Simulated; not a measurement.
System: H5BO, charge 0, singlet. H5BO (SMILES B.O).
B3LYP-D3(BJ)/def2-TZVP minimum from the program:
```xyz
7

B      0.8748     0.0604     0.3811
H      1.2397    -1.0819     0.3900
H      1.4035     0.7724    -0.4341
H      0.6643     0.5598     1.4508
O     -0.7323    -0.1051    -0.2346
H     -0.6919    -0.4830    -1.1230
H     -1.1316     0.7714    -0.3124
```

Hartree-Fock and CCSD correlation energies in hartree. UHF or UKS for unpaired electrons; spin-orbit terms are left out. Correlated methods leave the cores frozen. No relativity.

| basis | X | E(HF) | E(corr, CCSD) |
|---|---|---|---|
| cc-pVTZ | 3 | -102.46862 | -0.41570 |
| cc-pVQZ | 4 | -102.47667 | -0.43891 |
| cc-pV5Z | 5 | -102.47869 | withheld |

Task: Fit E(corr) = E∞ + A/X³ to X = 3 and 4, predict X = 5, and compare with the run.

Result: A = (-0.41570 - (-0.43891))/(1/27 - 1/64) = 1.0840; E∞ = -0.43891 - A/64 = -0.45585; at X = 5, E∞ + A/125 = -0.44718. The run gave -0.44650, 0.68 mEh above the prediction. The same form on X = 4 and 5 gives E∞ = -0.45446, 1.38 mEh above the first estimate.
